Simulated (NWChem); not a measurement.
```json
[
 {"": "A", "SMILES": "Cl/C(C)=C/F", "formula": "C3H4ClF", "geometry optimised at": "PBE0/def2-SVP"},
 {"": "B", "SMILES": "Cl[Si@@H]1OC=C1", "formula": "C2H3ClOSi", "geometry optimised at": "B3LYP/6-31G* (spherical d)"},
 {"": "C", "SMILES": "[Nb]([F])([F])([Cl])=[O]", "formula": "NbOClF2", "geometry optimised at": "PBE0/def2-SVP"},
 {"": "D", "SMILES": "C[S][GaH2]", "formula": "CH5GaS", "geometry optimised at": "PBE-D3(BJ)/def2-SVP"}
]
```

Task: Rank by dipole moment, lowest first, as NWChem gives it at PBE0/def2-SVP; def2 core potentials past Kr. Flexible species stand in one conformer each, which need not be the lowest.

Result: A (0.45 D), C (1.14 D), D (1.48 D), B (1.84 D)
